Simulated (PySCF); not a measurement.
# Diatomics of N with the sixth-period p block

PBE with double-zeta basis sets in PySCF, for the lowest determinant that a PBE0 search found; no spin–orbit coupling. De refers to high-spin ground-configuration atoms. A positive dipole means M(−)N(+).

```csv
M,basis,state (unpaired electrons),Re (Å),ωe (cm⁻¹),De (eV),μ (D)
Tl,def2-SVP,triplet (π ↑↑),2.354,387,1.86,-2.63
Pb,def2-SVP,doublet (π ↑),2.091,593,2.66,-3.28
At,def2-SVP,triplet (π ↑↑),2.122,556,2.19,-2.13
```

The shortest bond is that of PbN (2.091 Å), the longest that of TlN (2.354 Å). PbN is bound most strongly (2.66 eV) and TlN least (1.86 eV).

The state changes along the series, so neighbouring rows are not always alike in their bonding.

These are scalar-relativistic numbers at best; spin–orbit coupling would shift them, the dissociation energy most. States were picked by a PBE0 search and need not be the measured ground states.
